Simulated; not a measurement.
Rn III, configuration [Hg] 6p4.

All-electron calculation, Dirac Kohn-Sham, SOGGA, spin-unpolarised, spherical densities, finite nucleus; open shells fill j = l - 1/2 first; Fermi nuclear charge, rms radius 5.6915 fm. Program: a radial shooting solver on a logarithmic mesh with Libxc functionals.

Energy parts (hartree):
| part | energy |
|---|---|
| total | -23604.1370 |
| kinetic | 27958.6111 |
| electron-nucleus | -60079.6898 |
| Hartree | 8933.7703 |
| exchange-correlation | -416.8286 |

Orbitals (lengths in bohr, moments of r in powers of bohr; r(90%) holds 90 % of the orbital's charge):
orbital  occ.  eigenvalue (hartree)      <r>   <1/r>      <r^2>  r(90%)
1s1/2       2             -3613.992  0.01505   109.1  0.0003156  0.0277
2s1/2       2             -658.1042  0.06255   27.23   0.004700  0.0985
2p1/2       2             -633.6277  0.05103   27.20   0.003279  0.0857
2p3/2       4             -532.6038  0.06046   21.08   0.004453  0.0982
3s1/2       2             -161.9006   0.1626   9.964    0.03041   0.240
3p1/2       2             -150.7035   0.1533   9.880    0.02748   0.231
3p3/2       4             -127.8569   0.1704   8.272    0.03372   0.255
3d3/2       4             -109.5236   0.1475   8.175    0.02554   0.229
3d5/2       6             -104.7383   0.1526   7.829    0.02722   0.236
4s1/2       2             -39.11294   0.3566   4.252     0.1437   0.511
4p1/2       2             -34.16235   0.3564   4.145     0.1447   0.517
4p3/2       4             -28.41643   0.3916   3.589     0.1743   0.567
4d3/2       4             -20.36573   0.3924   3.400     0.1777   0.583
4d5/2       6             -19.29494   0.4035   3.279     0.1876   0.599
4f5/2       6              -8.78246   0.4044   2.975     0.1937   0.635
4f7/2       8              -8.52367   0.4102   2.929     0.1992   0.644
5s1/2       2              -8.07721   0.7697   1.822     0.6629    1.09
5p1/2       2              -6.27931   0.8112   1.706     0.7402    1.16
5p3/2       4              -5.07509   0.8954   1.502     0.9017    1.28
5d3/2       4              -2.49150    1.055   1.251      1.274    1.56
5d5/2       6              -2.32819    1.090   1.206      1.358    1.61
6s1/2       2              -1.46777    1.813  0.7198      3.676    2.59
6p1/2       2              -1.02182    2.079  0.6201      4.862    3.01
6p3/2       2              -0.86116    2.322  0.5474      6.056    3.36

The highest occupied level is 6p3/2 at -23.433 eV. Summed over all electrons, <r^2> = 55.26 bohr^2, which gives a Langevin (diamagnetic) susceptibility term of -43.8 x 10^-6 cm^3/mol.

The calculation behind this took 0.14 s of wall time on one thread (processor not recorded).
